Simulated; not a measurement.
A set of 12 reactions (hydrolysis), with CCSD(T)/CBS values in kJ/mol:

```json
{"reaction": "`[CH3][GaH][NH2]` + H₂O → `[NH2][GaH][OH]` + CH₄", "ΔE": "-69.4"}
{"reaction": "`COC[SeH]` + H₂O → `COCO` + H₂Se", "ΔE": "16.5"}
{"reaction": "`OC/C=C/Cl` + H₂O → `O/C=C\\Cl` + CH₃OH", "ΔE": "37.9"}
{"reaction": "`NC[SiH2][GeH3]` + H₂O → `O[SiH2][GeH3]` + CH₃NH₂", "ΔE": "-88.3"}
{"reaction": "`CC[N](C)[GaH][Cl]` + H₂O → `[OH][GaH][Cl]` + `CCNC`", "ΔE": "-8.3"}
{"reaction": "`[CH3][Al]([F])[SH]` + H₂O → `[OH][Al]([F])[SH]` + CH₄", "ΔE": "-130.2"}
{"reaction": "`[CH3][Al]([SH])[SH]` + H₂O → `[OH][Al]([SH])[SH]` + CH₄", "ΔE": "-131.1"}
{"reaction": "`O[SiH2][SiH2][SiH2]F` + H₂O → `O[SiH2]F` + `O[SiH2][SiH3]`", "ΔE": "-109.0"}
{"reaction": "`N[SiH2]CCl` + H₂O → `O[SiH2]CCl` + NH₃", "ΔE": "-42.2"}
{"reaction": "`[SiH3][SiH2]CS` + H₂O → `O[SiH2]CS` + SiH₄", "ΔE": "-95.1"}
{"reaction": "`S[SiH2]C[SeH]` + H₂O → `OC[SiH2]S` + H₂Se", "ΔE": "66.5"}
{"reaction": "`C=C(O)C=N` + H₂O → `C=C(O)O` + `C=N`", "ΔE": "72.3"}
```

Calculated with an electronic-structure code (gas phase, PBE0-D4/def2-TZVP geometries, no zero-point term in ΔE). CBS: MP2 limit from def2 TZ/QZ plus the TZ coupled-cluster correction, frozen cores. This one scheme is used for every species. Double bonds are as drawn, so ΔE can hold a change between cis and trans. DFT in def2-TZVPP. B3LYP here is the variant with VWN-RPA as its local correlation; programs differ in this. For Ga, Ge, Se outer-core shells are correlated without core-valence functions, which leaves a few kJ/mol of doubt a bond. Scalar relativity is left out up to krypton. One conformer a species, not always the lowest.

Task: Give the mean, mean absolute and largest difference (level minus CCSD(T)/CBS, kJ/mol) for: PBE-D4, r2SCAN-D4, B3LYP-D4, ωB97M-V, B2PLYP, PBE, B3LYP, HF/def2-TZVPP, MP2/def2-TZVPP, CCSD/def2-TZVPP, HF/def2-QZVPP, MP2/def2-QZVPP, SCS-MP2/def2-QZVPP, CCSD/CBS(def2). (Best estimate.)

Result: The calculation gave: 
```json
{"level": "PBE-D4", "mean": "2.1", "mean absolute": "7.7", "largest": "18.9"}
{"level": "r2SCAN-D4", "mean": "-6.3", "mean absolute": "6.3", "largest": "-13.6"}
{"level": "B3LYP-D4", "mean": "-6.2", "mean absolute": "6.2", "largest": "-12.6"}
{"level": "ωB97M-V", "mean": "-6.7", "mean absolute": "6.7", "largest": "-13.1"}
{"level": "B2PLYP", "mean": "-9.6", "mean absolute": "9.6", "largest": "-15.3"}
{"level": "PBE", "mean": "-1.5", "mean absolute": "8.4", "largest": "-16.4"}
{"level": "B3LYP", "mean": "-11.9", "mean absolute": "11.9", "largest": "-22.6"}
{"level": "HF/def2-TZVPP", "mean": "-22.4", "mean absolute": "22.4", "largest": "-33.2"}
{"level": "MP2/def2-TZVPP", "mean": "-2.1", "mean absolute": "4.4", "largest": "-9.3"}
{"level": "CCSD/def2-TZVPP", "mean": "-6.0", "mean absolute": "6.0", "largest": "-10.1"}
{"level": "HF/def2-QZVPP", "mean": "-22.5", "mean absolute": "22.5", "largest": "-33.4"}
{"level": "MP2/def2-QZVPP", "mean": "-0.1", "mean absolute": "4.5", "largest": "9.0"}
{"level": "SCS-MP2/def2-QZVPP", "mean": "-5.2", "mean absolute": "5.4", "largest": "-12.0"}
{"level": "CCSD/CBS(def2)", "mean": "-2.4", "mean absolute": "2.4", "largest": "-4.8"}
```

The largest T1 diagnostic in the set is 0.014, for `[NH2][GaH][OH]` (customary mark 0.02).

CCSD(T)/CBS is a level of theory with its own doubt, and the functionals carry their triple-zeta basis error, so these figures describe this set and don't rank the functionals.

Wall times of runs on species here (3 to 15 atoms): PBE-D4/def2-TZVPP single point (34 runs), 0.25 to 13 s each on 2 to 4 threads, plus one NVIDIA H100 GPU for one of the runs; r2SCAN-D4/def2-TZVPP single point (34 runs), 0.45 to 14 s each on 2 to 4 threads, plus one NVIDIA H100 GPU for one of the runs; B97M-V/def2-TZVPP single point (25 runs), 0.55 to 17 s each on 2 to 4 threads; CCSD(T)/def2-QZVPP single point (9 runs), 1.4 to 87 s each on 2 threads, plus one NVIDIA H100 GPU for 2 of the runs; PBE0-D4/def2-TZVP relaxation (34 runs), 0.8 s to 1.9 min each on 2 to 4 threads, plus one NVIDIA H100 GPU for 2 of the runs; PBE0-D4/def2-TZVP vibrational analysis (25 runs), 0.8 s to 3.3 min each on 2 to 4 threads. They ran on various AMD EPYC, Arm Neoverse and Intel Xeon processors (where recorded). Some hosts and some GPUs were shared, so the times are rough. The program was a development build.
